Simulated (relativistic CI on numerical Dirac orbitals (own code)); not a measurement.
Radial Dirac CI calculation of Sb XIX.

Command:

```sh
python run_levels.py task.json out
```

Input:

```
atom Sb  Z=51  charge=18  electrons=33
nucleus A=121  rms_radius_fm=4.6802
hamiltonian dirac-coulomb  breit=on  qed=on  c_scale=1
orbitals kli  potential=per-configuration
slater_scale 1
correlation none
mixing on
grid step=0.0125 r_max=7.8
scf mixing=0.9 start=green max_iterations=150 tolerance=2e-08 node_fill=0.05
configurations
  [Ar] 3d10 4s2 4p3
end
```

Output:

```
SCF 1: [Ar] 3d10 4s2 4p3
 iter      energy (Ha)   residual   last orbital (Ha)
    1     -6257.610000   5.09e+00    -29.87680
    2     -6346.148784   1.03e+00    -18.23885
    3     -6350.771324   1.17e-01    -18.89580
    4     -6350.820697   8.06e-03    -18.69783
    5     -6350.820755   1.44e-04    -18.71078
    6     -6350.820754   2.85e-06    -18.71088
    7     -6350.820755   2.61e-08    -18.71088
    8     -6350.820755   5.93e-09    -18.71088
orbital energies (Ha): 3s -50.7761  3p1/2 -46.3383  3p3/2 -44.5892  3d3/2 -36.8312  3d5/2 -36.4633  4s -20.8099  4p1/2 -19.1530  4p3/2 -18.7109
configuration averages (Ha): Dirac-Coulomb, Breit, QED
  4p3                          -6350.820755    4.690793    3.161063
levels: no., configuration, term, J, E (cm-1), weight
   1 4p3                    4S*  3/2              0.0  0.53
   2 4p3                    2D*  3/2          74893.1  0.57
   3 4p3                    2D*  5/2          98854.7  1.00
   4 4p3                    2P*  1/2         132412.5  1.00
   5 4p3                    2P*  3/2         205153.3  0.62
lowest total energy -6343.419554 Ha
end: converged
```

Against the reference input this run has: SCF mixing 0.9. The reference run ends at -6343.419554 Ha with Breit and QED terms. The change (SCF mixing 0.9) leaves the energy and the levels as they were.

Run time about 0.053 s of CPU on one thread of Neoverse-V2 (shared host).
